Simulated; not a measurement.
Consider the cleavage of the Si–Si bond: `CO[Si]([SiH3])(Cl)Cl` + `[OH][Al]([O][SiH3])[O][SiH3]` → `[SiH3][O][Al]([O][SiH3])[O][SiH3]` + `CO[SiH](Cl)Cl`.

Gas-phase electronic energies from the program, PBE0-D4/def2-TZVP geometries. CBS: MP2 limit from def2 TZ/QZ plus the TZ coupled-cluster correction, frozen cores. Functionals use def2-TZVPP. HSE06 is defined as in plane-wave codes. Each species was taken in one conformer, which may not be the lowest.

`CO[Si]([SiH3])(Cl)Cl`:

```xyz
12

C    -2.282   -0.341    0.023
O    -0.895   -0.456    0.281
Si    0.286    0.455   -0.353
Si    2.336   -0.255    0.488
Cl   -0.046    2.435    0.097
Cl    0.246    0.316   -2.406
H    -2.793   -1.103    0.611
H    -2.651    0.645    0.317
H    -2.496   -0.503   -1.037
H     3.401    0.594   -0.104
H     2.338   -0.110    1.966
H     2.556   -1.675    0.115
```

`[OH][Al]([O][SiH3])[O][SiH3]`:

Z-matrix (Å, degrees):
```
Si
O 1 1.623
H 1 1.487 2 110.4
H 1 1.487 2 109.7 3 -119.9
H 1 1.487 2 110.2 3 120.3
Al 2 1.669 1 168.1 3 -53.7
O 6 1.684 2 118.6 1 0.3
O 6 1.675 2 120.3 1 -179.7
H 7 0.956 6 122.4 2 179.9
Si 8 1.625 6 161.4 2 -0.1
H 10 1.487 8 109.7 6 -121.6
H 10 1.488 8 110.9 6 -1.4
H 10 1.487 8 109.7 6 118.8
```

`[SiH3][O][Al]([O][SiH3])[O][SiH3]`:

Cartesian coordinates in Å:
```
Si -2.156 2.444 0.176
O -1.077 1.234 0.262
Al 0.009 -0.005 -0.002
O 0.739 -0.765 1.292
Si 1.248 -1.268 2.750
O 0.364 -0.486 -1.559
Si 0.905 -1.176 -2.926
H -3.301 2.161 1.081
H -2.668 2.593 -1.212
H -1.514 3.720 0.591
H 1.000 -2.726 2.892
H 2.705 -1.007 2.890
H 0.526 -0.550 3.835
H -0.246 -1.557 -3.786
H 1.699 -2.396 -2.619
H 1.767 -0.217 -3.666
```

`CO[SiH](Cl)Cl`:

Z-matrix (Å, degrees):
```
C
O 1 1.415
H 1 1.093 2 110.8
H 1 1.093 2 110.9 3 121.5
H 1 1.090 2 107.7 3 -119.3
Si 2 1.613 1 126.6 3 -61.7
Cl 6 2.044 2 110.8 1 59.6
Cl 6 2.044 2 110.8 1 -59.5
H 6 1.467 2 107.9 1 -180.0
```

```csv
level,ΔE (kcal/mol),difference from CCSD(T)/CBS
revPBE-D4,-18.7,7.1
r2SCANh-D4,-24.9,0.9
HSE06-D4,-21.6,4.2
BHLYP-D4,-28.5,-2.7
ωB97X-V,-25.2,0.6
LC-ωPBE,-24.5,1.3
HF/def2-TZVPP,-34.2,-8.4
MP2/def2-QZVPP,-27.4,-1.6
SCS-MP2/def2-QZVPP,-28.9,-3.1
MP2/CBS(def2),-27.0,-1.2
CCSD(T)/CBS,-25.8,0
```

Largest T1 diagnostic among the species: 0.012.

From PBE to PBE0 (25 % exact exchange), in def2-TZVPP and without D4, ΔE moves by −2.7 kcal/mol. The D4 term adds +1.3 kcal/mol with B3LYP and +0.7 kcal/mol with PBE0; it sums over pairs of atoms, weighted by their polarisabilities, and B3LYP, whose exchange is more repulsive, gets the larger term.

B3LYP here is the variant with VWN-RPA as its local correlation; programs differ in this.

CCSD(T)/CBS has its own doubt, a few kJ/mol and more with outer-core shells, so smaller differences from it don't rank the levels.

Wall-clock times of runs on species here (9 to 16 atoms): revPBE-D4/def2-TZVPP single point (4 runs), 2 to 11 s each on 2 to 8 threads, plus one NVIDIA H100 GPU for one of the runs; LC-wPBE/def2-TZVPP single point (3 runs), 2.5 to 14 s each on 2 to 8 threads, plus one NVIDIA H100 GPU for one of the runs; MP2/def2-QZVPP single point (4 runs), 6 to 25 s each on 2 to 8 threads, plus one NVIDIA H100 GPU for 2 of the runs; PBE0-D4/def2-TZVP vibrational analysis (3 runs), 97 s to 2.8 min each on 2 to 8 threads, plus one NVIDIA H100 GPU for one of the runs. They ran on AMD EPYC 7R13 or Arm Neoverse V1 (where recorded). Some hosts and some GPUs were shared, so the times are rough. The program was a development build.
